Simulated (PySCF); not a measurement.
Delta-SCF ions had no search for a lower state. 

Cartesian coordinates (Å):
```xyz
9

O      1.1997    -0.4598     1.4219
Si     1.0302    -0.0578    -0.0862
C     -0.8689     0.1557    -0.3433
O     -1.4631    -0.1256     0.9278
H      1.6946     1.2264    -0.5398
H      1.5173    -1.0471    -1.1255
H     -1.2773    -0.5309    -1.0963
H     -1.1450     1.1706    -0.6580
H     -0.6874    -0.3316     1.4995
```
Charge -1, spin multiplicity 1.

Task: Estimate the HOMO, vertical detachment energy (Delta-SCF) and total energy that CAM-B3LYP-D3(BJ)/def2-TZVPD (PySCF 2.14.0) returns for this input.

Result: 
| Quantity | Result |
|---|---|
| HOMO | -3.28 eV |
| vertical detachment energy (Delta-SCF) | 4.08 eV |
| total energy | -481.1610 Ha |
